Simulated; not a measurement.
Reactions of CBF₅O (`FB(F)OC(F)(F)F`).

Isolated molecules relaxed with PBE0-D4/def2-TZVP; ΔE leaves out vibrations. CCSD(T)/CBS adds triple-zeta CCSD(T) − MP2 to the extrapolated MP2 energy (def2 sets, frozen cores). This one scheme is used for every species. DFT in def2-TZVPP. B3LYP here is the variant with VWN-RPA as its local correlation; programs differ in this. No spin–orbit coupling; open shells (•) take unrestricted orbitals. Elements past krypton have def2 core potentials. For Sn outer-core shells are correlated without core-valence functions, which leaves a few kJ/mol of doubt a bond. Each species was taken in one conformer, which may not be the lowest.

```tsv
reaction	B97M-V (kcal/mol)	CCSD/CBS(def2) (kcal/mol)	B3LYP-D4 (kcal/mol)	CCSD(T)/def2-SVP (kcal/mol)
`FB(F)OC(F)(F)F` → `F[C](F)F`• + `[O]B(F)F`•	111.1	112.8	106.4	113.2
`FB(F)OC(F)(F)F` + `OBCO` → `OBCOB(F)F` + `OC(F)(F)F`	-8.2	-8.8	-9.1	-10.7
`FB(F)OC(F)(F)F` + HCl → `FB(Cl)OC(F)(F)F` + H–F	16.5	15.5	15.9	18.1
`FB(F)OC(F)(F)F` + `[SnH4]` → `F[C](F)(F)[SnH3]` + `OB(F)F`	2.9	-2.2	-2.4	6.9
```

Task: Give the CCSD(T)/CBS values in the same order. (Best estimate.)

Result: the program gave: 115.4, -8.9, 14.6, -2.9 kcal/mol.

Largest T1 diagnostic: 0.014, for `F[C](F)F`•.

Wall-clock times of runs on species here: PBE0-D4/def2-TZVP vibrational analysis (12 runs), 1.2 s to 3.7 min each. They ran on 2 to 4 threads of various AMD EPYC, Arm Neoverse and Intel Xeon processors (where recorded), plus one NVIDIA H100 GPU for one of the runs. Some shared hosts and GPUs; development build.
